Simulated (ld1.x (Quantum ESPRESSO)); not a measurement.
# Logarithmic derivatives: Sn, TM

ld1.x (Quantum ESPRESSO) 7.5 input, shortened:

```
&input
   title='Sn', zed=50., rel=2, dft='PZ', iswitch=3,
   config='[Kr] 4d10 5s2 5p2', rel_dist='average'
 /
 &inputp
   pseudotype=2, tm=.true., lloc=2,
   nlcc=.true., rcore=0.65
 /
3
4S  1  0   2.00   0.00  0.90  0.90  0.0
4P  2  1   6.00   0.00  1.05  1.05  0.0
4D  3  2  10.00   0.00  1.60  1.60  0.0
 &test
   configts(1)='4s2 4p6 4d10 5s2 5p2'
 /
```

Open shells are filled in proportion to 2j + 1 (rel_dist='average').

Occupied shells without a wave of their own: 5p, 5s. They enter only through the test configuration that unscreens the potential, and ld1.x also counts them in the model core charge.

The phase is arctan(r·u′/u) with u = r·R(r), unwrapped; energies in Ry, scanned from -12 to 5 Ry. A pole is an energy at which the radial function vanishes at the test radius. The pseudo phase is shifted by a multiple of π to meet the all-electron one at the reference energy, and phase errors are pseudo minus all-electron; the curves can meet again beyond the range given. Levels narrower than the energy grid can be missing from the lists of poles.

```
channel  radius (bohr)  reference energy (Ry)  poles, all-electron  poles, pseudo  unbroken range about the reference energy with phases within 0.05 rad  phase error 1 Ry above the reference energy (rad)
      s           1.75                  -9.82                -9.65          -9.65                                                        the whole range                                             +0.001
   p1/2           1.75                  -6.97                -6.69          -6.68                                                        the whole range                                             +0.001
   p3/2           1.75                  -6.40                -6.06          -6.06                                                        the whole range                                             +0.001
   d3/2           1.75                  -1.95                -1.08          -1.00                                       not even at the reference energy                                             +0.015
   d5/2           1.75                  -1.87                -0.97          -1.00                                                            -2.0 to 4.1                                             -0.007
```

The potential misses its own reference levels by up to 0.6 eV. ld1.x takes every shell without a wave as core, so the model core holds the 5p, 5s electrons as well and exchange and correlation see them twice. This cancels in the reference configuration, but the file is broken for other ones, and its errors say nothing about a proper core correction.

Phases in the s channel:

```json
{"E (Ry)": "-12.00", "all-electron": "1.360", "pseudo": "1.360"}
{"E (Ry)": "-11.76", "all-electron": "1.353", "pseudo": "1.354"}
{"E (Ry)": "-11.52", "all-electron": "1.345", "pseudo": "1.346"}
{"E (Ry)": "-11.28", "all-electron": "1.335", "pseudo": "1.336"}
{"E (Ry)": "-11.04", "all-electron": "1.321", "pseudo": "1.322"}
{"E (Ry)": "-10.80", "all-electron": "1.301", "pseudo": "1.302"}
{"E (Ry)": "-10.56", "all-electron": "1.267", "pseudo": "1.267"}
{"E (Ry)": "-10.32", "all-electron": "1.189", "pseudo": "1.190"}
{"E (Ry)": "-10.08", "all-electron": "0.834", "pseudo": "0.835"}
{"E (Ry)": "-9.84", "all-electron": "-1.299", "pseudo": "-1.300"}
{"E (Ry)": "-9.60", "all-electron": "-1.598", "pseudo": "-1.597"}
{"E (Ry)": "-9.36", "all-electron": "-1.670", "pseudo": "-1.670"}
{"E (Ry)": "-9.12", "all-electron": "-1.704", "pseudo": "-1.703"}
{"E (Ry)": "-8.88", "all-electron": "-1.724", "pseudo": "-1.724"}
{"E (Ry)": "-8.64", "all-electron": "-1.739", "pseudo": "-1.738"}
{"E (Ry)": "-8.40", "all-electron": "-1.750", "pseudo": "-1.750"}
{"E (Ry)": "-8.16", "all-electron": "-1.760", "pseudo": "-1.759"}
{"E (Ry)": "-7.92", "all-electron": "-1.768", "pseudo": "-1.768"}
{"E (Ry)": "-7.68", "all-electron": "-1.776", "pseudo": "-1.776"}
{"E (Ry)": "-7.44", "all-electron": "-1.784", "pseudo": "-1.783"}
{"E (Ry)": "-7.20", "all-electron": "-1.791", "pseudo": "-1.790"}
{"E (Ry)": "-6.96", "all-electron": "-1.798", "pseudo": "-1.797"}
{"E (Ry)": "-6.72", "all-electron": "-1.806", "pseudo": "-1.804"}
{"E (Ry)": "-6.48", "all-electron": "-1.813", "pseudo": "-1.812"}
{"E (Ry)": "-6.24", "all-electron": "-1.821", "pseudo": "-1.819"}
{"E (Ry)": "-6.00", "all-electron": "-1.829", "pseudo": "-1.827"}
{"E (Ry)": "-5.76", "all-electron": "-1.837", "pseudo": "-1.836"}
{"E (Ry)": "-5.52", "all-electron": "-1.846", "pseudo": "-1.844"}
{"E (Ry)": "-5.28", "all-electron": "-1.855", "pseudo": "-1.854"}
{"E (Ry)": "-5.04", "all-electron": "-1.865", "pseudo": "-1.863"}
{"E (Ry)": "-4.80", "all-electron": "-1.876", "pseudo": "-1.874"}
{"E (Ry)": "-4.56", "all-electron": "-1.888", "pseudo": "-1.886"}
{"E (Ry)": "-4.32", "all-electron": "-1.900", "pseudo": "-1.898"}
{"E (Ry)": "-4.08", "all-electron": "-1.914", "pseudo": "-1.912"}
{"E (Ry)": "-3.84", "all-electron": "-1.929", "pseudo": "-1.927"}
{"E (Ry)": "-3.60", "all-electron": "-1.946", "pseudo": "-1.944"}
{"E (Ry)": "-3.36", "all-electron": "-1.965", "pseudo": "-1.962"}
{"E (Ry)": "-3.12", "all-electron": "-1.986", "pseudo": "-1.984"}
{"E (Ry)": "-2.88", "all-electron": "-2.010", "pseudo": "-2.007"}
{"E (Ry)": "-2.64", "all-electron": "-2.038", "pseudo": "-2.035"}
{"E (Ry)": "-2.40", "all-electron": "-2.069", "pseudo": "-2.066"}
{"E (Ry)": "-2.16", "all-electron": "-2.106", "pseudo": "-2.103"}
{"E (Ry)": "-1.92", "all-electron": "-2.149", "pseudo": "-2.146"}
{"E (Ry)": "-1.68", "all-electron": "-2.201", "pseudo": "-2.198"}
{"E (Ry)": "-1.44", "all-electron": "-2.264", "pseudo": "-2.261"}
{"E (Ry)": "-1.20", "all-electron": "-2.340", "pseudo": "-2.339"}
{"E (Ry)": "-0.96", "all-electron": "-2.434", "pseudo": "-2.435"}
{"E (Ry)": "-0.72", "all-electron": "-2.551", "pseudo": "-2.555"}
{"E (Ry)": "-0.48", "all-electron": "-2.696", "pseudo": "-2.706"}
{"E (Ry)": "-0.24", "all-electron": "-2.872", "pseudo": "-2.889"}
{"E (Ry)": "0.00", "all-electron": "-3.075", "pseudo": "-3.102"}
{"E (Ry)": "0.24", "all-electron": "-3.295", "pseudo": "-3.330"}
{"E (Ry)": "0.48", "all-electron": "-3.510", "pseudo": "-3.551"}
{"E (Ry)": "0.72", "all-electron": "-3.704", "pseudo": "-3.747"}
{"E (Ry)": "0.96", "all-electron": "-3.869", "pseudo": "-3.910"}
{"E (Ry)": "1.20", "all-electron": "-4.003", "pseudo": "-4.042"}
{"E (Ry)": "1.44", "all-electron": "-4.110", "pseudo": "-4.147"}
{"E (Ry)": "1.68", "all-electron": "-4.197", "pseudo": "-4.231"}
{"E (Ry)": "1.92", "all-electron": "-4.268", "pseudo": "-4.300"}
{"E (Ry)": "2.16", "all-electron": "-4.327", "pseudo": "-4.356"}
{"E (Ry)": "2.40", "all-electron": "-4.375", "pseudo": "-4.403"}
{"E (Ry)": "2.64", "all-electron": "-4.416", "pseudo": "-4.443"}
{"E (Ry)": "2.88", "all-electron": "-4.451", "pseudo": "-4.477"}
{"E (Ry)": "3.12", "all-electron": "-4.481", "pseudo": "-4.507"}
{"E (Ry)": "3.36", "all-electron": "-4.508", "pseudo": "-4.532"}
{"E (Ry)": "3.60", "all-electron": "-4.531", "pseudo": "-4.555"}
{"E (Ry)": "3.84", "all-electron": "-4.551", "pseudo": "-4.575"}
{"E (Ry)": "4.08", "all-electron": "-4.570", "pseudo": "-4.594"}
{"E (Ry)": "4.32", "all-electron": "-4.587", "pseudo": "-4.611"}
{"E (Ry)": "4.56", "all-electron": "-4.602", "pseudo": "-4.626"}
{"E (Ry)": "4.80", "all-electron": "-4.616", "pseudo": "-4.640"}
```

The calculation behind this took 1.6 s of wall time on one thread (processor not recorded).
